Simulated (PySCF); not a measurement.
The geometry has D11h symmetry (within 0.05 Å) and had no frequency check at the DFT level, so a distortion to lower symmetry isn't ruled out.

Delta-SCF ions had no search for a lower state. Excitations are Tamm–Dancoff values on a coarser integration grid. The basis has no diffuse functions, so Rydberg states are missing or too high.

Cartesian coordinates (Å):
```xyz
22

C     -4.3280     1.3429    -0.0048
C     -3.8239     2.4633    -0.0049
C     -2.9155     3.4701    -0.0047
C     -1.8856     4.1401    -0.0041
C     -0.5770     4.4956    -0.0029
C      0.6516     4.5021    -0.0016
C      1.9446     4.0933     0.0001
C      2.9816     3.4345     0.0015
C      3.8483     2.3916     0.0027
C      4.3649     1.2769     0.0036
C      4.5305    -0.0690     0.0044
C      4.3628    -1.2861     0.0049
C      3.7746    -2.5079     0.0050
C      2.9755    -3.4412     0.0048
C      1.8200    -4.1510     0.0041
C      0.6431    -4.5036     0.0030
C     -0.7127    -4.4758     0.0014
C     -1.8933    -4.1358    -0.0001
C     -3.0188    -3.3794    -0.0015
C     -3.8282    -2.4551    -0.0027
C     -4.3664    -1.2104    -0.0037
C     -4.5478     0.0047    -0.0044
```
Charge 0, multiplicity 1.

Problem. Predict the HOMO–LUMO gap, vertical ionisation energy (Delta-SCF), dipole moment, vertical electron affinity (Delta-SCF), S1 excitation (TDA), LUMO, HOMO and total energy from PBE0-D3(BJ)/def2-SVP // CAM-B3LYP-D3(BJ)/def2-SVP (PySCF 2.14.0).

Solution. 
```
Item                                          Result
--------------------------------------  ------------
HOMO–LUMO gap                                3.47 eV
vertical ionisation energy (Delta-SCF)       8.05 eV
dipole moment                                 0.00 D
vertical electron affinity (Delta-SCF)       2.29 eV
S1 excitation (TDA)                          2.32 eV
LUMO                                        -3.44 eV
HOMO                                        -6.90 eV
total energy                            -836.0681 Ha
```
